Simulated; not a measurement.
PBE against B3LYP (VWN5) for Al2(mu-OH)2(OH)4, multiplicity 1. Each level is taken at its own relaxed geometries (where no basis is named, def2-SVP; DFT functionals carry a dispersion term only where D3 is named).

The structure compared is the lowest at B3LYP (VWN5) among those that both levels reach and that pass the checks made (modes over 15 cm⁻¹, clear bonding, no singlet with degenerate open orbitals and, where defined, T1 under 0.022 for singlets or 0.03 for open shells and <S²> within 0.1 of the pure value). Its geometry at B3LYP (VWN5):

```xyz
14

Al    -0.1388     1.1336    -0.8468
Al     0.1387    -1.1336     0.8467
O     -1.1240     0.1469     0.3764
H     -1.8503     0.4753     0.9164
O      0.1813     2.6790    -0.1838
H      0.1810     3.4722    -0.7265
O     -0.6092     1.0752    -2.4902
H     -0.9357     0.3071    -2.9651
O      1.1240    -0.1470    -0.3765
H      1.8502    -0.4754    -0.9164
O      0.6091    -1.0751     2.4902
H      0.9356    -0.3070     2.9650
O     -0.1814    -2.6790     0.1839
H     -0.1809    -3.4722     0.7267
```
Charge 0, spin multiplicity 1.

| quantity | PBE | B3LYP (VWN5) | PBE − B3LYP (VWN5) |
|---|---|---|---|
| C2h saddle (mode on H atoms) above the Ci minimum (kcal/mol) | 0.4 | 0.2 | +0.2 |
| shortest O–Al bond (Å) | 1.723 | 1.710 | +0.013 |
| longest O–Al bond (Å) | 1.871 | 1.859 | +0.012 |
| mean O–H bond (Å) | 0.969 | 0.961 | +0.008 |
| highest mode (cm⁻¹) | 3828 | 3935 | -108 |
| harmonic zero-point energy (kcal/mol) | 51.77 | 53.15 | -1.38 |

Energy differences are electronic, without zero-point terms. The ab initio and DFT runs are restricted. B3LYP (VWN5) started from a stationary point reached with GFN2-xTB; PBE started from a stationary point reached with GFN2-xTB. Only some starts were tried; other isomers or loose complexes may lie lower. Modes are matched by rank, not by symmetry. 

B3LYP (VWN5) is itself an approximate functional, so these are differences between two approximations. Differences are taken before rounding.
Bonds are judged by distance (1.2 times the sum of covalent radii, 1.32 for bridging hydrogen, 1.5 where pieces are held stiffly; atoms across a flat four-ring of two O, N, S or halogen bridges, and doubly bridged s-block atoms, are not joined).
